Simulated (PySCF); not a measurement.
Isomers of C10H13N, from PBE0-D3(BJ)/def2-SVP geometry optimisation, gas phase (PySCF). One conformer each, no zero-point energy, no frequencies.

Question: Which isomer lies lowest at this level?
A. `[CH2:1]=[CH:2][c:3]1[cH:4][cH:5][c:6]([N:7]([CH3:8])[CH3:9])[cH:10][cH:11]1` with C1–C2–C3–C4 179°: A = 3230, B = 577.2, C = 492.8 MHz, dipole 3.02 D
B. `[N:1]#[C:2][CH2:3][C@@H:4]1[CH2:5][C@H:6]2[CH:7]=[CH:8][C@@H:9]1[CH2:10][CH2:11]2` with C2–C3–C4–C5 48°: A = 2059, B = 960.0, C = 898.3 MHz, dipole 3.47 D
C. `[CH2:1]=[C:2]1[CH:3]=[C:4]([N:5]2[CH2:6][CH2:7][CH2:8][CH2:9]2)[C:10]1=[CH2:11]` with C3–C4–N5–C6 178°, C1–C2–C3–C4 180°, C4–N5–C6–C7 -168°, N5–C6–C7–C8 -31°, C6–C7–C8–C9 38°: A = 2787, B = 660.9, C = 545.2 MHz, dipole 4.15 D
D. `[CH3:1][N:2]1[CH2:3][CH2:4][CH2:5][c:6]2[cH:7][cH:8][cH:9][cH:10][c:11]21` with C1–N2–C3–C4 159°, N2–C3–C4–C5 59°, C3–C4–C5–C6 -48°, C4–C5–C6–C7 -160°: A = 1811, B = 1083, C = 696.6 MHz, dipole 2.02 D

Answer: D. That is `CN1CCCc2ccccc21`, 25.6 kcal/mol below the next.

```json
{"SMILES": "CN1CCCc2ccccc21", "mapped SMILES": "[CH3:1][N:2]1[CH2:3][CH2:4][CH2:5][c:6]2[cH:7][cH:8][cH:9][cH:10][c:11]21", "E (Eh)": "-442.83316", "relative (kcal/mol)": "0.0", "relative (kJ/mol)": "0.0", "dipole (D)": "2.02"}
{"SMILES": "N#CC[C@@H]1C[C@H]2C=C[C@@H]1CC2", "mapped SMILES": "[N:1]#[C:2][CH2:3][C@@H:4]1[CH2:5][C@H:6]2[CH:7]=[CH:8][C@@H:9]1[CH2:10][CH2:11]2", "E (Eh)": "-442.79242", "relative (kcal/mol)": "25.6", "relative (kJ/mol)": "107.0", "dipole (D)": "3.47"}
{"SMILES": "C=Cc1ccc(N(C)C)cc1", "mapped SMILES": "[CH2:1]=[CH:2][c:3]1[cH:4][cH:5][c:6]([N:7]([CH3:8])[CH3:9])[cH:10][cH:11]1", "E (Eh)": "-442.79155", "relative (kcal/mol)": "26.1", "relative (kJ/mol)": "109.3", "dipole (D)": "3.02"}
{"SMILES": "C=C1C=C(N2CCCC2)C1=C", "mapped SMILES": "[CH2:1]=[C:2]1[CH:3]=[C:4]([N:5]2[CH2:6][CH2:7][CH2:8][CH2:9]2)[C:10]1=[CH2:11]", "E (Eh)": "-442.73279", "relative (kcal/mol)": "63.0", "relative (kJ/mol)": "263.5", "dipole (D)": "4.15"}
```

As drawn, the lowest has an aromatic ring, which the highest lacks; the highest has a four-membered ring and a C=C bond outside aromatic rings, which the lowest lacks.

Time and hardware: 4 timed runs behind this (PBE0-D3(BJ)/def2-SVP geometry optimisation; inputs of 24 atoms) took 2.7 to 6.8 min of wall time each, on 1 to 2 threads of various AMD EPYC and Arm Neoverse processors (where recorded). Some hosts were shared with other jobs, which can slow a run.
